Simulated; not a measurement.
**BrH2NSi: structure from calculated spectroscopic constants**

These gas-phase data were calculated for one isomer of BrH2NSi at B3LYP-D3(BJ)/6-311G** (harmonic, unscaled wavenumbers; equilibrium rotational constants with average atomic masses):

| Property | Result |
| --- | --- |
| rotational constants | 18.44, 2.751, 2.394 GHz |
| all wavenumbers above 1500 cm⁻¹ | 3638, 3536, 1581 |

Candidates:

(1) `N[Si]Br`, a singlet
(2) `[H]/N=[SiH]/Br`, a singlet
(3) `[H]/N=[SiH]\Br`, a singlet

Task: Which structure fits?

Result: Candidate (1). No mode falls between 2000 and 2380 cm⁻¹, where the Si–H stretch of (2), (3) would stand.

The same quantities for all candidates:

```
     rotational constants (GHz)  wavenumbers above 1500 cm⁻¹  E above the lowest, B3LYP-D3(BJ)/6-311G** (kcal/mol)
(1)         18.44, 2.751, 2.394             3638, 3536, 1581                                                   0.0
(2)         29.01, 2.579, 2.369                   3596, 2238                                                  30.7
(3)         33.97, 2.393, 2.236                   3622, 2323                                                  27.1
```

Harmonic stretches to hydrogen usually lie a few per cent above observed fundamentals. Each candidate is one conformer. Programs: an electronic-structure code.

Timing: 6 timed runs behind this (inputs of 5 atoms) took 19 to 73 s of wall time each (median 40 s), on 2 threads of Intel Xeon Platinum 8259CL (Skylake/Cascade Lake). Launch command: `dft run input.yaml --threads 2 --pin off --max-ram 4350MiB --events-out events.jsonl --progress --plain --runs-dir runs`. The hosts were shared, and the program was a development build.
